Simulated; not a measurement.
All-electron atom: the lawrencium ion Lr36+ in [Kr] 4d10 4f14 5s2 5p5 (the NIST ground configuration).

Method: Dirac Kohn-Sham, PBE, spin-unpolarised, spherical densities, point nucleus; open shells are shared between the two j in proportion to 2j + 1; computed with a radial shooting solver on a logarithmic mesh with Libxc functionals.

Energy parts (hartree):
part                       energy
total                 -37173.5622
kinetic                49634.6234
electron-nucleus      -96763.6174
Hartree                10501.6248
exchange-correlation    -546.1930

Orbitals (lengths in bohr, moments of r in powers of bohr; <r^-3> diverges for s and p1/2; r(max) is where P^2 peaks):
orbital     occ.  eigenvalue (hartree)  <1/r>    r(max)  <r^-3>      <r^2>
1s1/2          2             -5697.682  154.8  0.006450       -  0.0001856
2s1/2          2             -1148.173  40.22   0.04031       -   0.002682
2p1/2          2             -1111.505  39.97   0.02769       -   0.001797
2p3/2          4             -859.8312  26.01   0.03820   53720   0.002951
3s1/2          2             -331.2853  14.36    0.1148       -    0.01747
3p1/2          2             -314.8784  14.21    0.1055       -    0.01551
3p3/2          4             -254.9790  10.50    0.1260   14080    0.02148
3d3/2          4             -230.7099  10.40   0.09592    2535    0.01586
3d5/2          6             -219.4951  9.755    0.1011    1810    0.01741
4s1/2          2             -119.5409  6.192    0.2534       -    0.07829
4p1/2          2             -111.9466  6.065    0.2485       -    0.07690
4p3/2          4             -95.12875  4.799    0.2862    4052     0.1008
4d3/2          4             -83.61279  4.639    0.2720   706.8    0.09652
4d5/2          6             -80.64717  4.413    0.2821   489.9     0.1034
4f5/2          6             -65.57021  4.201    0.2324   131.0    0.08959
4f7/2          8             -64.70974  4.117    0.2367   120.7    0.09255
5s1/2          2             -56.58070  3.031    0.4974       -     0.2810
5p1/2    1.66667             -53.21528  2.939    0.5032       -     0.2903
5p3/2    3.33333             -47.70790  2.488    0.5645    1378     0.3584
5d3/2          0             -42.64087  2.360    0.5765   233.6     0.3804
5d5/2          0             -41.66470  2.282    0.5924   163.6     0.3994
6s1/2          0             -33.26129  1.790    0.8609       -     0.7683

The highest occupied level is 5p3/2 at -1298.2 eV. Summed over all electrons, <r^2> = 5.579 bohr^2, which gives a Langevin (diamagnetic) susceptibility term of -4.42 x 10^-6 cm^3/mol. The density falls to 0.001 e/bohr^3 at r = 1.27 bohr. For comparison, the ionisation energy in NIST's Atomic Spectra Database is 1320 eV (theoretical). In exact Kohn-Sham theory the highest level is minus the ionisation energy, but local and semilocal functionals leave it too shallow, through self-interaction and a potential that decays too fast; potentials with the right tail come closer.

Beside tabulated values, note that spin-unpolarised runs miss the spin-polarisation part of the exchange energy of open shells.

The calculation behind this took 0.14 s (wall time) on one thread (processor not recorded).
